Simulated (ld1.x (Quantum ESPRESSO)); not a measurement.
**LDA (PZ) TM dataset for Cu, scalar-relativistic all-electron reference.**

ld1.x (Quantum ESPRESSO) 7.5 input, shortened:

```
&input
   title='Cu', zed=29., rel=1, dft='PZ', iswitch=3,
   config='[Ar] 3d10 4s1 4p0'
 /
 &inputp
   pseudotype=2, tm=.true., lloc=0,
   nlcc=.false.
 /
3
3P  2  1   6.00   0.00  1.25  1.25  0.0
3D  3  2  10.00   0.00  0.85  0.85  0.0
3S  1  0   2.00   0.00  1.00  1.00  0.0
 &test
   configts(1)='3s2 3p6 3d10 4s1 4p0'
 /
```

Occupied shells without a wave of their own: 4s. They enter only through the test configuration that unscreens the potential.

All-electron outer shells of the reference configuration (LDA (PZ), scalar-relativistic, ld1.x):

```json
{"shell": "2s", "level (eV)": "-1060.41", "outermost node (bohr)": "0.07", "outermost maximum (bohr)": "0.20"}
{"shell": "2p", "level (eV)": "-916.44", "outermost node (bohr)": "–", "outermost maximum (bohr)": "0.16"}
{"shell": "3s", "level (eV)": "-114.15", "outermost node (bohr)": "0.29", "outermost maximum (bohr)": "0.61"}
{"shell": "3p", "level (eV)": "-72.03", "outermost node (bohr)": "0.26", "outermost maximum (bohr)": "0.62"}
{"shell": "3d", "level (eV)": "-5.32", "outermost node (bohr)": "–", "outermost maximum (bohr)": "0.60"}
{"shell": "4s", "level (eV)": "-4.87", "outermost node (bohr)": "0.89", "outermost maximum (bohr)": "2.24"}
{"shell": "4p", "level (eV)": "-0.79", "outermost node (bohr)": "0.98", "outermost maximum (bohr)": "3.52"}
```

Calculated quality:

- Cutoffs needed: 300 Ry and over 300 Ry (the cutoffs (Ry, on a coarse ladder) from which the occupation-weighted sum of valence levels, in a spherical-Bessel basis at the reference potential, stays within 10 and 1 mRy of its value at 400 Ry)
- Ghost test: no extra level below or beside the all-electron valence levels (p, d, s, f tested) (spherical-Bessel basis up to 400 Ry, 20 bohr box)
- Configuration tests: 1 of 9 tests not solved or not reliable

The potential misses its own reference levels by up to 0.4 eV.

Generation and tests took about 1.9 s on one core of a shared server CPU.
